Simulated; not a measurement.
Polarisability of the einsteinium ion Es3+, [Rn] 5f10, at imaginary frequency. Method: scalar-relativistic Kohn-Sham, LB94 model potential, spin-polarised, spherical densities, finite nucleus; open shells are filled with parallel spins first (spin-orbit coupling, left out, can overturn this in heavy ions); Fermi nuclear charge, rms radius 5.85 fm (estimated from 0.836 A^(1/3) + 0.57 fm); computed with a radial shooting solver on a logarithmic mesh with Libxc functionals. Response by self-consistent Sternheimer equations with the Hartree and adiabatic LDA kernel, the relativistic mass of each level held fixed and spin-orbit coupling left out.

w (hartree),alpha1(iw) (bohr^3)
0.00266,7.066
0.0143,7.064
0.0360,7.055
0.0697,7.023
0.118,6.947
0.186,6.788
0.280,6.504
0.413,6.055
0.605,5.410
0.892,4.541
1.35,3.457
2.12,2.283
3.59,1.240
6.94,0.4947
17.5,0.1132

Static values: alpha1 = 7.066 bohr^3 (1.047 angstrom^3; uncoupled 15.40). C6 = 50.12, triple-dipole C9 = 240.6 atomic units. One-pole (London) frequency 4 C6 / (3 alpha1^2) = 1.339 hartree, against 1.521 for minus the highest occupied eigenvalue.

Timing: the calculation behind this needed 2.3 s (wall time) on one thread (processor not recorded).
